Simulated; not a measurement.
Computed with an electronic-structure code on PBE0-D4/def2-TZVP structures; ΔE is electronic, products minus reactants. CCSD(T)/CBS adds triple-zeta CCSD(T) − MP2 to the extrapolated MP2 energy (def2 sets, frozen cores). Functionals use def2-TZVPP. Each species was taken in one conformer, which may not be the lowest. Close contacts that the SMILES don't draw, and that count in the energies: Al···Cl 2.52 Å in `C[SiH](Cl)[SiH2][AlH2]`; Cl···Al 2.53 Å in `[AlH2][SiH2][SiH2]Cl`.

Reaction (substitution at a C–Si bond): `C[SiH](Cl)[SiH2][AlH2]` + `C=CN[SiH2]Cl` → `C=CN(C)[SiH2]Cl` + `[AlH2][SiH2][SiH2]Cl`

```csv
level,ΔE (kJ/mol)
PBE0,75.0
MP2/def2-TZVPP,71.3
CCSD/def2-TZVPP,70.0
MP2/def2-QZVPP,72.9
SCS-MP2/def2-QZVPP,70.4
HF/CBS(def2),71.6
MP2/CBS(def2),74.2
CCSD/CBS(def2),72.9
```

Question: What does CCSD(T)/CBS give? (Best estimate.)

Answer: the program gave: +72.1 kJ/mol. The listed levels differ from it by 2.9, -0.8, -2.1, 0.8, -1.7, -0.5, 2.1, 0.8 kJ/mol.

Largest T1 diagnostic among the species: 0.012.

CCSD(T)/CBS has its own doubt, a few kJ/mol and more with outer-core shells, so smaller differences from it don't rank the levels.

Wall-clock times of runs on species here: CCSD(T)/def2-TZVPP single point (4 runs), 9.5 s to 6.7 min each. They ran on 2 to 4 threads of Arm Neoverse V2 or Intel Xeon Platinum 8488C (where recorded), plus one NVIDIA H100 GPU for one of the runs. Some shared hosts and GPUs; development build.
